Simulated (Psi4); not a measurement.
H$_{4}$Si, charge +1, doublet, square-planar geometry from GFN2-xTB, which isn't the ion's equilibrium structure (that is a complex of SiH$_{2}^{+}$ with H$_{2}$) (a state made from the parent by changing its charge; the spin is typed, not shown lowest).

Here is a job for Psi4.
```
memory 2 GB

molecule mol {
1 2
Si    0.000000   -0.000000   -0.000000
H     0.028744    1.072285    1.066288
H    -0.027528   -1.065933    1.072670
H     0.027528    1.065933   -1.072670
H    -0.028744   -1.072285   -1.066288
}

set {
  basis cc-pvdz
  reference uhf
  freeze_core true
}

energy('ccsd(t)')
print_variables()
```

Problem. What does this run give for the coupled-cluster correlation energy (without the perturbative part), MP2 correlation energy, SCF-reference <S^2>, nuclear repulsion energy?

Solution. 
```yaml
coupled-cluster correlation energy (without the perturbative part): -0.1284 Eh
MP2 correlation energy: -0.0975 Eh
SCF-reference <S^2>: 0.797
nuclear_repulsion_energy: 20.9324 Eh
```

These values belong to the state on which the SCF converged, which isn't shown to be the lowest.
